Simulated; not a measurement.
C3H6OSi can be A, `O=C1CC[SiH2]1`, or B, `C#C[SiH2]CO`.

Gas-phase electronic energies from the program, PBE0-D4/def2-TZVP geometries. CCSD(T)/CBS adds triple-zeta CCSD(T) − MP2 to the extrapolated MP2 energy (def2 sets, frozen cores). Functionals use def2-TZVPP. B3LYP here is the variant with VWN-RPA as its local correlation; programs differ in this. Each species was taken in one conformer, which may not be the lowest.

Problem. Which isomer does CCSD(T)/CBS put lower? Give the gap. (Estimate.)

Solution. Computed: A, by 17.2 kcal/mol.

Problem. Give E(B) − E(A) in kcal/mol with LDA (SPW92), MP2/def2-TZVPP, B3LYP-D4, CCSD(T)/def2-TZVPP, B2PLYP, HF/def2-TZVPP, B3LYP. (An estimate is asked.)

Solution. The program gave: LDA (SPW92) 30.1, MP2/def2-TZVPP 17.1, B3LYP-D4 19.6, CCSD(T)/def2-TZVPP 18.2, B2PLYP 18.0, HF/def2-TZVPP 14.9, B3LYP 19.0. None reverses the order clearly.

Problem. Does the order hold for the free energy at 298.15 K (harmonic terms from PBE0-D4)? (An estimate is asked.)

Solution. The program gave: Yes: G(B) − G(A) = +15.4 kcal/mol, for one conformer each.

Largest T1 diagnostic: 0.015.

Leaving LDA and LC-ωPBE aside and taking each functional with its dispersion term where it has one, the values, not all of them listed here, spread over 8.5 kcal/mol, from B2PLYP to revPBE-D4. LDA lies +4.2 kcal/mol from PBE without D4. In def2-TZVPP, CCSD(T) changes the Hartree–Fock value by +3.3 kcal/mol (the triples alone add +0.5 kcal/mol) and MP2 changes it by +2.3 kcal/mol.

Wall times of runs on species here (11 atoms): revPBE-D4/def2-TZVPP single point (2 runs), 1.4 to 1.6 s each; PBE-D4/def2-TZVPP single point (2 runs), 1.7 to 2.4 s each; PBE0-D4/def2-TZVP relaxation (2 runs), 21 to 22 s each; PBE0-D4/def2-TZVP vibrational analysis (2 runs), 2.2 to 2.9 min each. They ran on 4 threads of virtual AMD Turin. The hosts were shared, and the program was a development build.
